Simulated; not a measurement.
Basis sets compared for NiI2(NCMe)2 (C4H6I2N2Ni). Total charge 0; triplet. Geometry r2SCAN-D4/def2-SVP. The program on 2 threads of AMD EPYC 7R13 on a shared host and a share (18 GiB) of an NVIDIA H100 80GB HBM3; times are rough, and most runs start from earlier orbitals.

Cartesian coordinates in Å:
```
Ni -1.5215 0.3065 0.6234
I -2.8075 1.9534 -0.7992
I -1.9606 -0.9776 2.7554
N 0.1478 1.2238 0.9765
C 1.0448 1.8811 1.3026
C 2.1489 2.7151 1.7222
H 1.9609 3.0919 2.7394
H 2.2567 3.5704 1.0383
H 3.0838 2.1348 1.7253
N -0.9855 -1.0625 -0.6377
C -0.8345 -1.9295 -1.3912
C -0.6644 -3.0158 -2.3301
H -1.5610 -3.1026 -2.9622
H -0.5152 -3.9620 -1.7885
H 0.2074 -2.8271 -2.9739
```

In the def2 sets I takes a core potential; there is no spin–orbit coupling. The order of the spin states hangs on the level: the singlet lies 0.50 eV below the triplet at PBE-D4/def2-TZVP, but 0.20 eV above it at PBE0-D4/def2-TZVP.

Binding counts from free atoms (Ni triplet, I doublet, N quartet, C triplet, H doublet) in the same basis, without a counterpoise term.

```json
{"level": "PBE-D4/def2-SVP", "functions": "197", "energy (Eh)": "-2368.4004", "HOMO (eV)": "-4.51", "LUMO (eV)": "-3.92", "binding per atom (eV)": "4.30", "wall time": "12 s"}
{"level": "PBE0-D4/def2-SVP", "functions": "197", "energy (Eh)": "-2368.4671", "HOMO (eV)": "-5.73", "LUMO (eV)": "-2.36", "binding per atom (eV)": "4.15", "wall time": "30 s"}
```

Question: Estimate the rows for PBE-D4/def2-TZVP (with forces), PBE0-D4/def2-TZVP.

Answer: 
```
                         level  functions  energy (Eh)  HOMO (eV)  LUMO (eV)  binding per atom (eV)  wall time
PBE-D4/def2-TZVP (with forces)        367   -2368.9353      -4.74      -4.19                      –        7 s
             PBE0-D4/def2-TZVP        367   -2368.9878      -5.89      -2.61                   4.08       20 s
```
